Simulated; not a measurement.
Task: Ac LXII, 28 electrons, occupied as [Ar] 3d10. All-electron calculation, Dirac Kohn-Sham, exchange-only PBE, spin-unpolarised, spherical densities, finite nucleus; Fermi nuclear charge, rms radius 5.6697 fm. Program: a radial shooting solver on a logarithmic mesh with Libxc functionals.

Spin-orbit splittings of the eigenvalues, e(l+1/2) - e(l-1/2), with zeta = 2 splitting/(2l+1) and mean radii in bohr:

shell  occ.  splitting (eV)  zeta (eV)  <r> j=l-1/2  <r> j=l+1/2
2p        6            3270       2180      0.04818      0.05793
3p        6           784.5      523.0       0.1421       0.1584
3d       10               ?          ?       0.1363       0.1412
4p        0           280.3      186.9       0.2908       0.3131

Estimate the 3d splitting.

Result: 165.4 eV (zeta = 66.14 eV).

The calculation behind this took 0.07 s (wall time) on one thread (processor not recorded).
